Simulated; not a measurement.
**Nudged elastic band run: ClFGeH5Si**

Input file:

```yaml
crystal:
  periodic: [false, false, false]
  atoms:
    - { symbol: Ge, position_ang: [-0.000463, -0.001869, -0.62004] }
    - { symbol: F, position_ang: [-0.014337, -0.025813, 1.125296] }
    - { symbol: H, position_ang: [1.467699, -0.075501, -1.055099] }
    - { symbol: H, position_ang: [-0.798397, 1.232694, -1.055192] }
    - { symbol: Cl, position_ang: [-1.027663, -1.781268, -1.28324] }
    - { symbol: Si, position_ang: [0.024627, 0.044496, 4.594378] }
    - { symbol: H, position_ang: [-0.753629, -1.170905, 4.979751] }
    - { symbol: H, position_ang: [1.427133, -0.047532, 5.101784] }
    - { symbol: H, position_ang: [-0.63897, 1.278999, 5.112862] }
magnetization:
  spin_polarized: true
  initial_magnetization: 1
basis:
  gaussian: { orbitals: def2-SVP }
hamiltonian:
  xc: b3lyp
neb:
  order_check: false
  images: 7
  f_tol: 0.03
  max_iterations: 60
  final_atoms:
    - { symbol: Ge, position_ang: [-0.29831186, -0.51832018, -0.36749972] }
    - { symbol: F, position_ang: [0.15255023, 0.25859642, 2.45932796] }
    - { symbol: H, position_ang: [1.25060697, -0.40092289, -0.28625998] }
    - { symbol: H, position_ang: [-0.97474382, 0.87976573, -0.28050332] }
    - { symbol: Cl, position_ang: [-0.74459838, -1.28940188, -2.38129124] }
    - { symbol: Si, position_ang: [0.08810835, 0.15251979, 4.09489464] }
    - { symbol: H, position_ang: [-0.69190367, -1.06244007, 4.45068361] }
    - { symbol: H, position_ang: [1.48083137, 0.05518497, 4.60318221] }
    - { symbol: H, position_ang: [-0.57653918, 1.37831911, 4.60796583] }
  initial_path:
    images:
      - { positions_ang: [[-0.000463, -0.001869, -0.62004], [-0.014337, -0.025813, 1.125296], [1.467699, -0.075501, -1.055099], [-0.798397, 1.232694, -1.055192], [-1.027663, -1.781268, -1.28324], [0.024627, 0.044496, 4.594378], [-0.753629, -1.170905, 4.979751], [1.427133, -0.047532, 5.101784], [-0.63897, 1.278999, 5.112862]] }
      - { positions_ang: [[-0.00016852, -0.00107484, -0.46501596], [-0.0107577, -0.01936882, 1.32648589], [1.46640208, -0.0562094, -0.92022106], [-0.78106959, 1.24113741, -0.92027921], [-1.03189855, -1.78836997, -1.14765576], [0.01828542, 0.03303391, 4.40079724], [-0.75135321, -1.1681264, 4.81140458], [1.4137935, -0.05229733, 4.90332124], [-0.63723343, 1.26457643, 4.91166305]] }
      - { positions_ang: [[0.00012596, -0.00028067, -0.30999191], [-0.0071784, -0.01292464, 1.52767578], [1.46510517, -0.0369178, -0.78534313], [-0.76374218, 1.24958083, -0.78536642], [-1.0361341, -1.79547194, -1.01207153], [0.01194385, 0.02157183, 4.20721648], [-0.74907743, -1.16534779, 4.64305815], [1.40045399, -0.05706267, 4.70485848], [-0.63549685, 1.25015385, 4.71046409]] }
      - { positions_ang: [[0.00042044, 0.00051349, -0.15496787], [-0.0035991, -0.00648045, 1.72886567], [1.46380825, -0.01762621, -0.65046519], [-0.74641477, 1.25802424, -0.65045363], [-1.04036965, -1.80257391, -0.87648729], [0.00560227, 0.01010974, 4.01363573], [-0.74680164, -1.16256919, 4.47471173], [1.38711449, -0.061828, 4.50639572], [-0.63376028, 1.23573128, 4.50926514]] }
      - { positions_ang: [[0.00071492, 0.00130766, 5.617e-05], [-1.981e-05, -3.627e-05, 1.93005556], [1.46251133, 0.00166539, -0.51558725], [-0.72908736, 1.26646766, -0.51554084], [-1.0446052, -1.80967587, -0.74090306], [-0.00073931, -0.00135235, 3.82005497], [-0.74452586, -1.15979059, 4.30636531], [1.37377498, -0.06659334, 4.30793296], [-0.6320237, 1.22130871, 4.30806618]] }
      - { positions_ang: [[-0.07404177, -0.1285993, -0.0918328], [0.0381227, 0.0646219, 2.06237366], [1.40953524, -0.09898168, -0.45825543], [-0.79050148, 1.16979218, -0.45678146], [-0.9696035, -1.67960738, -1.1510001], [0.02147261, 0.03711569, 3.88876489], [-0.73137031, -1.13545296, 4.34244488], [1.40053908, -0.03614876, 4.38174527], [-0.61815257, 1.26056131, 4.38304109]] }
      - { positions_ang: [[-0.14879847, -0.25850626, -0.18372177], [0.07626521, 0.12928007, 2.19469176], [1.35655915, -0.19962875, -0.40092361], [-0.85191559, 1.07311669, -0.39802208], [-0.89460179, -1.54953888, -1.56109715], [0.04368452, 0.07558372, 3.9574748], [-0.71821476, -1.11111533, 4.37852446], [1.42730318, -0.00570418, 4.45555758], [-0.60428144, 1.29981391, 4.458016]] }
      - { positions_ang: [[-0.22355517, -0.38841322, -0.27561075], [0.11440772, 0.19393825, 2.32700986], [1.30358306, -0.30027582, -0.3435918], [-0.91332971, 0.97644121, -0.3392627], [-0.81960009, -1.41947038, -1.97119419], [0.06589644, 0.11405176, 4.02618472], [-0.70505922, -1.0867777, 4.41460404], [1.45406727, 0.02474039, 4.5293699], [-0.59041031, 1.33906651, 4.53299092]] }
      - { positions_ang: [[-0.29831186, -0.51832018, -0.36749972], [0.15255023, 0.25859642, 2.45932796], [1.25060697, -0.40092289, -0.28625998], [-0.97474382, 0.87976573, -0.28050332], [-0.74459838, -1.28940188, -2.38129124], [0.08810835, 0.15251979, 4.09489464], [-0.69190367, -1.06244007, 4.45068361], [1.48083137, 0.05518497, 4.60318221], [-0.57653918, 1.37831911, 4.60796583]] }
```

Run as:

```bash
$ dft run input.yaml --threads 4 --pin off --max-ram 5120MiB --backend cpu --events-out ev --progress --plain --runs-dir out
```

Output, in part (warnings, iteration lines, the closing report on the highest movable image, with atoms numbered from 0):

```
NEB end point (image 0): max|allowed force component| = 1.630e-2 eV/Å (the criterion of neb.relax_end_points is 1.000e-2)
NEB end point (image 8): max|allowed force component| = 2.374e-2 eV/Å (the criterion of neb.relax_end_points is 1.000e-2)
NEB iter   1: max|band force component| = 3.266e0 eV/Å  barrier→ = 0.5331 eV  barrier← = 1.4904 eV  Δτ_max = 0.1978 Å  (256 SCF iters)
NEB iter   2: max|band force component| = 2.588e0 eV/Å  barrier→ = 0.3839 eV  barrier← = 1.3412 eV  Δτ_max = 0.1737 Å  (222 SCF iters)
NEB iter   3: max|band force component| = 1.049e0 eV/Å  barrier→ = 0.2879 eV  barrier← = 1.2452 eV  Δτ_max = 0.1257 Å  (217 SCF iters)
NEB iter   4: max|band force component| = 5.847e-1 eV/Å  barrier→ = 0.3132 eV  barrier← = 1.2705 eV  Δτ_max = 0.0749 Å  (204 SCF iters)
NEB iter   5: max|band force component| = 3.049e-1 eV/Å  barrier→ = 0.3479 eV  barrier← = 1.3053 eV  CI = image 3  Δτ_max = 0.1537 Å  (197 SCF iters)
NEB iter   6: max|band force component| = 1.273e0 eV/Å  barrier→ = 0.3300 eV  barrier← = 1.2874 eV  CI = image 3  Δτ_max = 0.0794 Å  (204 SCF iters)
NEB iter   7: max|band force component| = 1.586e0 eV/Å  barrier→ = 0.4415 eV  barrier← = 1.3988 eV  CI = image 3  Δτ_max = 0.1606 Å  (204 SCF iters)
NEB iter   8: max|band force component| = 7.571e-1 eV/Å  barrier→ = 0.5599 eV  barrier← = 1.5172 eV  CI = image 3  Δτ_max = 0.1859 Å  (211 SCF iters)
NEB iter   9: max|band force component| = 2.292e-1 eV/Å  barrier→ = 0.5349 eV  barrier← = 1.4922 eV  CI = image 3  Δτ_max = 0.0819 Å  (207 SCF iters)
NEB iter  10: max|band force component| = 1.935e-1 eV/Å  barrier→ = 0.5321 eV  barrier← = 1.4894 eV  CI = image 3  Δτ_max = 0.0529 Å  (202 SCF iters)
NEB iter  11: max|band force component| = 6.756e-2 eV/Å  barrier→ = 0.5293 eV  barrier← = 1.4867 eV  CI = image 3  Δτ_max = 0.0976 Å  (189 SCF iters)
NEB iter  12: max|band force component| = 6.063e-2 eV/Å  barrier→ = 0.5288 eV  barrier← = 1.4861 eV  CI = image 3  Δτ_max = 0.1633 Å  (195 SCF iters)
NEB iter  13: max|band force component| = 7.486e-2 eV/Å  barrier→ = 0.5285 eV  barrier← = 1.4858 eV  CI = image 3  Δτ_max = 0.0824 Å  (194 SCF iters)
NEB iter  14: max|band force component| = 5.864e-2 eV/Å  barrier→ = 0.5284 eV  barrier← = 1.4858 eV  CI = image 3  Δτ_max = 0.0826 Å  (191 SCF iters)
NEB iter  15: max|band force component| = 3.157e-2 eV/Å  barrier→ = 0.5284 eV  barrier← = 1.4858 eV  CI = image 3  Δτ_max = 0.0825 Å  (186 SCF iters)
NEB iter  16: max|band force component| = 4.335e-2 eV/Å  barrier→ = 0.5284 eV  barrier← = 1.4858 eV  CI = image 3  Δτ_max = 0.0413 Å  (176 SCF iters)
NEB iter  17: max|band force component| = 2.936e-2 eV/Å  barrier→ = 0.5284 eV  barrier← = 1.4858 eV  CI = image 3  Δτ_max = 0.0000 Å  (371 SCF iters)
Total energy: -79702.95888635 eV, -2929.0297144674 hartree
Atom 0 at    -0.017236    -0.030631    -0.077462 Å, force     0.000379     0.000380     0.001258 eV/Å
Atom 1 at    -0.051637    -0.083570     1.845579 Å, force    -0.000099     0.000182    -0.001321 eV/Å
Atom 2 at     1.467178    -0.041632    -0.503447 Å, force    -0.000158    -0.000152     0.000029 eV/Å
Atom 3 at    -0.767405     1.248927    -0.507581 Å, force    -0.000151    -0.000216    -0.000211 eV/Å
Atom 4 at    -1.005564    -1.745172    -0.998371 Å, force    -0.000141    -0.000083    -0.000338 eV/Å
Atom 5 at     0.008590     0.017993     3.950719 Å, force     0.000002    -0.000158     0.000732 eV/Å
Atom 6 at    -0.749258    -1.164596     4.437063 Å, force     0.000169     0.000258    -0.000020 eV/Å
Atom 7 at     1.434452    -0.038155     4.373039 Å, force    -0.000104     0.000026     0.000071 eV/Å
Atom 8 at    -0.633120     1.290136     4.380961 Å, force     0.000104    -0.000236    -0.000199 eV/Å
Dipole moment:     0.166060     0.287615    -0.000644 e Å
```

The run converged. A structure lower than the first end lies on the path between it and the top, so the climb from that side starts below the end, which may itself be a saddle point or a shallow side well. A vibrational analysis at the climbing image gives one clearly imaginary mode, 502i cm⁻¹: a first-order saddle point.

Final band (atoms are numbered from 1 in the order of the input):

```
image  path coordinate (Å)  energy (kJ/mol)  Ge1–F2 (Å)  F2–Si6 (Å)
    0                 0.00              0.0        1.75        3.47
    1                 1.17             -2.1        1.75        3.52
    2                 2.34              0.4        1.75        2.96
    3                 3.50             51.0        1.92        2.11
    4                 4.05            -62.5        2.51        1.65
    5                 4.59            -81.7        2.79        1.64
    6                 5.14            -89.0        2.96        1.64
    7                 5.68            -91.8        2.98        1.64
    8                 6.22            -92.4        2.97        1.64
```

The run took 4.7 min on 4 threads of Arm Neoverse V2, on a shared host, peak memory 0.38 GiB.
